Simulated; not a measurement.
All-electron atom: Np0.5+ in [Rn] 5f(up 2, down 2) 6d(up 0.5, down 0.5) 7s(up 0.75, down 0.75) (fractional occupations, a model configuration).

Method: scalar-relativistic Kohn-Sham, PBE, spin-polarised, spherical densities, finite nucleus; Fermi nuclear charge, rms radius 5.7436 fm; computed with a radial shooting solver on a logarithmic mesh with Libxc functionals.

Energy parts (hartree):
total: -28748.1975
kinetic: 33915.4599
electron-nucleus: -72854.4155
Hartree: 10671.5974
exchange-correlation: -480.8393

Orbitals (lengths in bohr, moments of r in powers of bohr; <r^-3> diverges for s and p1/2; r(max) is where P^2 peaks):
orbital	occ.	eigenvalue (hartree)	r(max)	<r>	<r^-3>	<1/r>
1s	2	-4374.188	0.007973	0.01344	-	125.0
2s	2	-821.4863	0.04752	0.05640	-	29.47
2p	6	-680.4455	0.04071	0.05269	49730	24.49
3s	2	-208.2874	0.1346	0.1455	-	10.86
3p	6	-169.2148	0.1375	0.1500	12110	9.458
3d	10	-135.7547	0.1125	0.1365	1333	8.764
4s	2	-53.53807	0.2994	0.3148	-	4.742
4p	6	-40.77195	0.3205	0.3394	3203	4.163
4d	10	-28.07729	0.3234	0.3520	322.0	3.761
4f	14	-14.69343	0.2804	0.3473	72.28	3.418
5s	2	-12.06740	0.6207	0.6531	-	2.146
5p	6	-8.09740	0.6900	0.7354	766.7	1.850
5d	10	-3.95516	0.7786	0.8614	63.09	1.537
5f	4	-0.26549	1.018	1.404	6.193	0.9611
6s	2	-1.94031	1.318	1.437	-	0.9173
6p	6	-0.99070	1.577	1.779	122.4	0.7258
6d	1	-0.18274	2.328	3.057	4.113	0.4215
7s	1.5	-0.24933	3.346	3.843	-	0.3253

The highest occupied level is 6d at -4.973 eV. The density falls to 0.001 e/bohr^3 at r = 5.04 bohr. The electron density at the nucleus is 7.466e+06 e/bohr^3 (large components only).

The run behind this took 0.38 s of wall time on one thread (processor not recorded).
